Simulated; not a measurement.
Kinetic energies: the exact non-interacting value of the Kohn-Sham orbitals and orbital-free approximations, as 100 (|E| - |E exact|)/|E exact|, negative where the magnitude is too small. Species: Li+ [He]; Pd [Kr] 4d10; Rn3+ [Hg] 6p3. Method: non-relativistic Kohn-Sham, exchange-only PBE, spin-polarised, spherical densities, point nucleus; computed with a radial shooting solver on a logarithmic mesh with Libxc functionals. Every spin shell is full or empty, so the densities are truly spherical. Functionals are evaluated on that one density, not self-consistently.

functional	Li+	Pd	Rn3+
exact (hartree)	7.21268	4937.38	21863.2
Thomas-Fermi	-10.06	-5.43	-4.50
von Weizsacker	0.00	-57.29	-65.45
TF + vW	+89.94	+37.28	+30.06
TF + vW/9	+1.05	-0.68	-0.66
Perdew 92	+1.08	-0.67	-0.65
Thakkar	+0.95	-0.54	-0.78
LKT	+60.31	+19.81	+15.50
PG1	+52.75	+15.58	+12.08
DePristo-Kress	+0.94	-0.08	-0.19

Time and hardware: 3 timed runs behind this took 0.12 to 0.47 s of wall time each, on one thread (processor not recorded).
